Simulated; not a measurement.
Results at the PBE0-D4/def2-TZVP geometry: LUMO energy (PBE0/def2-TZVPP) -1.44 eV; HOMO energy (B3LYP/def2-TZVPP) -6.76 eV; zero-point energy (PBE0-D4/def2-TZVP) 120.8 kJ/mol.

Each molecule was computed in one conformer, which needn't be the lowest.

(1) Which molecule gave them?
A. `C[Se][InH][F]`
B. `C#[C][In]([F])[F]`
C. `[Cl][In]([Cl])[I]`
D. `[F][In]([F])[Br]`

## Answers

(1) A. The others give `[Cl][In]([Cl])[I]`: -2.94, -8.04, 7.2; `C#[C][In]([F])[F]`: -2.01, -8.85, 57.2; `[F][In]([F])[Br]`: -3.18, -9.06, 11.1.

B3LYP here is the variant with VWN-RPA as its local correlation; programs differ in this.

Wall times of runs on species here: PBE0-D4/def2-TZVP vibrational analysis (4 runs), 71 s to 2.2 min each. They ran on 2 to 4 threads of Arm Neoverse V1 (where recorded). Some shared hosts; development build.
